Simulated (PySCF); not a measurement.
# Field gradients at the hydrogen positions

Compound: C5H6FP.
Structure used (GFN2-xTB), in Å, numbered top down from 1:
```xyz
13
C5H6FP angstrom
C     -1.6789    0.4956    0.5881
C     -0.8590   -0.5340    0.4682
C     -0.3557   -1.0518   -0.8287
P      1.4358   -0.5498   -1.2043
C      1.5380    1.1521   -0.4705
C      1.9582    0.2304    0.3562
F      2.4627    0.0623    1.5652
H     -2.0616    1.0161   -0.2749
H     -2.0121    0.8509    1.5479
H     -0.4875   -1.0382    1.3514
H     -0.3743   -2.1453   -0.8488
H     -0.9607   -0.6878   -1.6636
H      1.3907    2.1999   -0.6040
```

Level: PBE0/pcSseg-1 (PySCF, non-relativistic); Q(2H) = 0.00286 b; rigid geometry, the same for H and D, with no vibrational averaging.

Question: Rank these positions by the coupling χzz of a deuteron there, largest first.
A. H10 (vinylic hydrogen)
B. H13 (vinylic hydrogen)
C. H11 (methylene hydrogen)
D. H9 (vinylic hydrogen)

Answer: B (244 kHz), D (228 kHz), A (217 kHz), C (204 kHz).

What are Vzz, η and χzz (234.96 MHz × Q × Vzz) at all hydrogens?

```csv
atom,bonded to,bond length (Å),Vzz (au),η,χzz (kHz)
H8,C1,1.078,0.3358,0.06,226
H9,C1,1.076,0.3395,0.05,228
H10,C2,1.083,0.3225,0.06,217
H11,C3,1.094,0.3040,0.03,204
H12,C3,1.093,0.3048,0.03,205
H13,C5,1.066,0.3628,0.01,244
```

How does χzz go with the bond length over the 6 C–H bonds?

A straight-line fit has a slope of -14.3 kHz for each 0.01 Å, with a correlation coefficient of -1.00, over lengths from 1.066 to 1.094 Å. The longer bonds have the smaller couplings here.

A static deuteron (I = 1) shows a doublet split by (3/2)χ, (3/4)χ(1 + η) and (3/4)χ(1 − η) with the field along z, y and x of the gradient. What are these for H12?

With |χ| = 204.8 kHz and η = 0.035: 307, 159 and 148 kHz, to first order and without motion.

Geometry: GFN2-xTB, one conformer, isolated molecule. GFN2-xTB bond lengths can be off by several hundredths of an ångström, more for odd bonds, and the gradients follow them. With so small a basis the couplings can be 20 % off.

Timing: the PBE0/pcSseg-1 NMR shielding run behind this (13 atoms in its input) needed 34 s on one thread (processor not recorded).
